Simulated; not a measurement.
Reactions of `[NH2][Ti]([F])([F])[Cl]`.

Calculated with an electronic-structure code (gas phase, PBE0-D4/def2-TZVP geometries, no zero-point term in ΔE). CCSD(T)/CBS is the MP2 limit (def2-TZVPP, def2-QZVPP) plus CCSD(T) − MP2 in def2-TZVPP, frozen cores. This one scheme is used for every species. For Ti outer-core shells are correlated without core-valence functions, which leaves a few kJ/mol of doubt a bond. Scalar relativity is left out up to krypton. Each species was taken in one conformer, which may not be the lowest.

Order these by ΔE at CCSD(T)/CBS, lowest first. (Estimate.)
A. `[NH2][Ti]([F])([F])[Cl]` + H₂O → `[OH][Ti]([F])([F])[Cl]` + NH₃
B. `[NH2][Ti]([F])([F])[Cl]` + H₂O → `[NH2][Ti]([OH])([F])[F]` + HCl
C. `[NH2][Ti]([F])([F])[Cl]` + HCl → `[F][Ti]([F])([Cl])[Cl]` + NH₃
D. `[NH2][Ti]([F])([F])[Cl]` + NH₃ → `[NH2][Ti]([NH2])([F])[F]` + HCl
E. `[NH2][Ti]([F])([F])[Cl]` + CH₃SH → `C[S][Ti]([F])([F])[Cl]` + NH₃
F. `[NH2][Ti]([F])([F])[Cl]` + H₂S → `[F][Ti]([F])([SH])[Cl]` + NH₃

C (-64.7 kJ/mol), A (-45.6 kJ/mol), E (-22.1 kJ/mol), F (-12.4 kJ/mol), B (+31.6 kJ/mol), D (+84.0 kJ/mol).

Largest T1 diagnostic: 0.025, for `[F][Ti]([F])([SH])[Cl]`, so its coupled-cluster energy is less sure.

Wall-clock times of runs on species here: PBE0-D4/def2-TZVP vibrational analysis (12 runs), 0.8 s to 2.1 min each. They ran on 2 to 4 threads of various AMD EPYC, Arm Neoverse and Intel Xeon processors (where recorded), plus one NVIDIA H100 GPU for one of the runs. Some shared hosts and GPUs; development build.
